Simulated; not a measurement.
Reactions of C3H8S2 (`SCCCS`).

Computed with an electronic-structure code on PBE0-D4/def2-TZVP structures; ΔE is electronic, products minus reactants. CCSD(T)/CBS adds triple-zeta CCSD(T) − MP2 to the extrapolated MP2 energy (def2 sets, frozen cores). This one scheme is used for every species. DFT in def2-TZVPP. B3LYP here is the variant with VWN-RPA as its local correlation; programs differ in this. Each species was taken in one conformer, which may not be the lowest.

```csv
reaction,ωB97M-V (kJ/mol),B3LYP-D4 (kJ/mol),ωB97X-V (kJ/mol),B2PLYP (kJ/mol),CCSD(T)/CBS(def2) (kJ/mol)
`SCCCS` + `O[SiH2]S` → `SCO[SiH2]S` + `CCS`,43,35,41,42,48
`SCCCS` + `N=CBO` → `OB/C=N/CS` + `CCS`,21,12,20,13,22
`SCCCS` + NH₃ → `NCS` + `CCS`,40,37,39,36,44
`SCCCS` + CH₃SH → `CSCS` + `CCS`,1,-3,2,-1,1
```

Largest T1 diagnostic: 0.014, for `N=CBO`.

Wall times of runs on species here: PBE0-D4/def2-TZVP vibrational analysis (8 runs), 7.5 s to 3.7 min each. They ran on 2 to 4 threads of various AMD EPYC, Arm Neoverse and Intel Xeon processors. Shared hosts; development build.
